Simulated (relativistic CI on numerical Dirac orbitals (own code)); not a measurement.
## Rg LXVI: sensitivity of the levels to the model

Base calculation: Dirac-Coulomb-Breit CI, separate exchange-only KLI orbitals for each configuration, model QED (radiative potential, 1s self-energy scaled to tabulated hydrogen-like ionisation energies up to Z = 110 and extrapolated), unscaled Slater integrals.

Configurations in the expansion (outside the closed core [Ar] 3d10): 4s2 4p6 4d10, 4s2 4p6 4d9 4f, 4s2 4p5 4d10 4f, 4s 4p6 4d10 4f, 4s2 4p6 4d9 5s, 4s2 4p6 4d9 5p, 4s2 4p6 4d9 5d, 4s2 4p5 4d10 5s, 4s2 4p6 4d9 5f, 4s2 4p5 4d10 5p, 4s2 4p6 4d9 5g, 4s2 4p6 4d9 6s, 4s2 4p5 4d10 5d, 4s2 4p6 4d9 6p, 4s 4p6 4d10 5s, 4s2 4p5 4d10 5f, 4s2 4p6 4d9 6d, 4p6 4d10 4f2, 4p6 4d9 4f3, 4p5 4d10 4f3, 4p6 4d9 4f2 5s, 4p6 4d9 4f2 5p, 4p6 4d9 4f2 5d. Double excitations out of closed p, d and f shells are left out; levels of such configurations are missing from the list, as are those of other unlisted configurations, and high levels can miss mixing partners. These lack a partner that the ground configuration has and come out too high: 4s2 4p5 4d10 5s, 4s2 4p6 4d9 5f, 4s2 4p5 4d10 5p, 4s2 4p6 4d9 5g, 4s2 4p6 4d9 6s.

The lowest level and the first level of each name with at least 55 % of one term (blank where a level has no safe partner in the second run):

```tsv
Level	Base (eV)	Shift (eV)
4s2 4p6 4d10 1S_0	0.00	0.00
4s2 4p6 4d9 4f 3P°_0	371.74	+0.68
4s2 4p6 4d9 4f 3P°_1	378.70	+1.04
4s2 4p6 4d9 4f 3H°_6	425.43	+3.08
4s2 4p6 4d9 4f 3F°_4	434.83	+2.61
4s2 4p6 4d9 4f 3G°_5	437.89	+2.69
4s2 4p6 4d9 4f 3H°_4	525.00	+3.74
4s2 4p6 4d9 4f 3G°_3	538.44	+3.36
4s2 4p6 4d9 4f 1P°_1	579.20	+3.17
4s2 4p5 4d10 4f 3D_1	878.56	+4.35
4s2 4p5 4d10 4f 3G_5	928.00	+6.20
4s2 4p5 4d10 4f 3F_4	939.83	+5.92
4s2 4p5 4d10 4f 1D_2	941.13	+5.69
4s2 4p6 4d9 5s 3D_3	1213.24	-0.68
4s2 4p6 4d9 5s 1D_2	1215.54	-0.71
4s2 4p6 4d9 5s 3D_1	1357.07	+1.34
4s2 4p6 4d9 5s 3D_2	1358.56	+1.43
4s2 4p6 4d9 5p 3F°_2	1468.46	-0.86
4s2 4p6 4d9 5p 1P°_1	1669.45	+0.50
4s2 4p6 4d9 5p 3F°_4	1669.65	+0.40
4s2 4p6 4d9 5p 3D°_3	1675.19	+0.30
4s2 4p5 4d10 4f 3G_3	1705.99	+13.18
```

At this charge energies of transitions that change n are usually good to better than 1 %, and those within a shell (Δn = 0) to a few per cent.

**Question.** One thing was changed in a second run, which moved the levels as shown. Which?
A. Breit term removed
B. QED terms removed
C. configuration mixing switched off

**Answer.** A. Breit term removed. The Breit term mainly narrows fine-structure intervals, so removing it widens them.

LS names give the leading component of a level, which can be under half, so a name can repeat, a term be missing and a line seem to break the LS rules.

Timing: of two timed runs behind this, the shorter needed 4.1 s of wall time and the longer 8.1 s, on one thread of Intel Xeon Platinum 8259CL (Skylake/Cascade Lake). The hosts were shared with other jobs, which can slow a run.
